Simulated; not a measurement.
Compare A (`OC(F)([SiH3])S`) with its isomer B (`OC(F)S[SiH3]`).

Calculated with an electronic-structure code (gas phase, PBE0-D4/def2-TZVP geometries, no zero-point term in ΔE). CBS: MP2 limit from def2 TZ/QZ plus the TZ coupled-cluster correction, frozen cores. Functionals use def2-TZVPP. B3LYP here is the variant with VWN-RPA as its local correlation; programs differ in this. One conformer a species, not always the lowest.

(1) Which isomer does CCSD(T)/CBS put lower? Give the gap. (Best estimate.)

(2) Give E(B) − E(A) in kcal/mol with B3LYP-D4, ωB97M-V, MP2/def2-TZVPP, CCSD/def2-TZVPP, r2SCAN-D4, B3LYP, B2PLYP. (An estimate is asked.)

Largest T1 diagnostic: 0.013.

Results:

(1) The calculation gave: B, by 19.1 kcal/mol.

(2) Computed: B3LYP-D4 -18.5, ωB97M-V -18.8, MP2/def2-TZVPP -20.0, CCSD/def2-TZVPP -19.2, r2SCAN-D4 -19.5, B3LYP -18.7, B2PLYP -19.1. None reverses the order clearly.

In def2-TZVPP, CCSD(T) changes the Hartree–Fock value by +2.0 kcal/mol (the triples alone add +0.2 kcal/mol) and MP2 changes it by +1.0 kcal/mol. From PBE to PBE0 (25 % exact exchange), in def2-TZVPP and without D4, E(B) − E(A) moves by −1.1 kcal/mol.

Wall times of runs on species here (10 atoms): PBE0-D4/def2-TZVPP single point (2 runs), 2.5 to 4.6 s each; PBE0-D4/def2-TZVP vibrational analysis, 2.7 min. They ran on 4 threads of Arm Neoverse V1 or Arm Neoverse V2. The hosts were shared, so the times are rough. The program was a development build.
